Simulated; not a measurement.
Reactions of ClH2InSe, SMILES `[Cl][InH][SeH]`.

Isolated molecules relaxed with PBE0-D4/def2-TZVP; ΔE leaves out vibrations. CCSD(T)/CBS adds triple-zeta CCSD(T) − MP2 to the extrapolated MP2 energy (def2 sets, frozen cores). This one scheme is used for every species. Functionals use def2-TZVPP. Elements past krypton have def2 core potentials. For Ga, Ge, In, Se outer-core shells are correlated without core-valence functions, which leaves a few kJ/mol of doubt a bond. Scalar relativity is left out up to krypton. Each species was taken in one conformer, which may not be the lowest. Close contacts that the SMILES don't draw, and that count in the energies: Se···B 2.28 Å in `C#CB[SiH2][SeH]`.

| reaction | CCSD(T)/CBS(def2) (kcal/mol) |
| --- | --- |
| `[Cl][InH][SeH]` + `[OH][GeH2][SH]` → `[OH][GeH]([SH])[SeH]` + `[Cl][InH2]` | 12.4 |
| `[Cl][InH][SeH]` + NH₃ → `[NH2][InH][Cl]` + H₂Se | 23.6 |
| `[Cl][InH][SeH]` + `[F][GaH][SH]` → `[F][Ga]([SH])[SeH]` + `[Cl][InH2]` | 3.9 |
| `[Cl][InH][SeH]` + H₂Se → `[SeH][SeH]` + `[Cl][InH2]` | 28.5 |
| `[Cl][InH][SeH]` + `C#CB[SiH2]C` → `C#CB[SiH2][SeH]` + `[CH3][InH][Cl]` | ? |
| `[Cl][InH][SeH]` + `C=CCC(F)S` → `FC(S)[SeH]` + `C=C[CH2][InH][Cl]` | ? |
| `[Cl][InH][SeH]` + CH₃NH₂ → `[NH2][InH][Cl]` + `C[SeH]` | 14.6 |
| `[Cl][InH][SeH]` + `C[Se]C(O)O` → `C[Se][InH][Cl]` + `OC(O)[SeH]` | 4.4 |

Question: Fill in the missing values. (Estimate.)

Answer: Computed: `[Cl][InH][SeH]` + `C#CB[SiH2]C` → `C#CB[SiH2][SeH]` + `[CH3][InH][Cl]`: +13.1 kcal/mol; `[Cl][InH][SeH]` + `C=CCC(F)S` → `FC(S)[SeH]` + `C=C[CH2][InH][Cl]`: +35.3 kcal/mol.

Largest T1 diagnostic: 0.014, for `[NH2][InH][Cl]`.

Wall times of runs on species here (3 to 13 atoms): PBE0-D4/def2-TZVPP single point (21 runs), 0.46 to 7 s each on 2 to 4 threads, plus one NVIDIA H100 GPU for one of the runs; PBE0-D4/def2-TZVP vibrational analysis (19 runs), 4.5 s to 4.3 min each on 2 to 4 threads, plus one NVIDIA H100 GPU for one of the runs. They ran on various AMD EPYC, Arm Neoverse and Intel Xeon processors (where recorded). Some hosts and some GPUs were shared, and the program was a development build.
